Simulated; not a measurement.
`CO[Si](C)(O)Br` + `CCCCCCCO` → `CCCCCCCCO` + `CO[SiH](O)Br`  (formal exchange of groups at a C–Si bond)

Program: an electronic-structure code. Geometries: PBE0-D4/def2-TZVP. ΔE: electronic, gas phase. CBS: MP2 limit from def2 TZ/QZ plus the TZ coupled-cluster correction, frozen cores. DFT in def2-TZVPP. For Br outer-core shells are correlated without core-valence functions, which leaves a few kJ/mol of doubt a bond. Scalar relativity is left out up to krypton. One conformer a species, not always the lowest.

```json
{"level": "PBE0-D4", "ΔE (kcal/mol)": "15.8"}
{"level": "ωB97X-V", "ΔE (kcal/mol)": "15.2"}
{"level": "ωB97M-V", "ΔE (kcal/mol)": "15.9"}
{"level": "B2PLYP", "ΔE (kcal/mol)": "15.5"}
{"level": "CCSD(T)/def2-TZVPP", "ΔE (kcal/mol)": "15.0"}
{"level": "SCS-MP2/def2-QZVPP", "ΔE (kcal/mol)": "14.9"}
{"level": "MP2/CBS(def2)", "ΔE (kcal/mol)": "15.8"}
{"level": "CCSD/CBS(def2)", "ΔE (kcal/mol)": "15.4"}
```

(1) What does CCSD(T)/CBS give? (An estimate is asked.)

Largest T1 diagnostic among the species: 0.010.

Results:

(1) The program gave: +15.3 kcal/mol. The listed levels differ from it by 0.5, -0.1, 0.6, 0.2, -0.3, -0.4, 0.5, 0.1 kcal/mol.

CCSD(T)/CBS has its own doubt, a few kJ/mol and more with outer-core shells, so smaller differences from it don't rank the levels.

Wall-clock times of runs on species here (10 to 27 atoms): PBE0-D4/def2-TZVPP single point (4 runs), 5.5 to 9 s each on 2 to 4 threads, plus one NVIDIA H100 GPU for 3 of the runs; PBE0-D4/def2-TZVP relaxation (4 runs), 19 to 93 s each on one NVIDIA H100 GPU, with 2 to 4 threads. The processor was AMD EPYC 7R13. The hosts and some GPUs were shared with other jobs. The program was a development build.
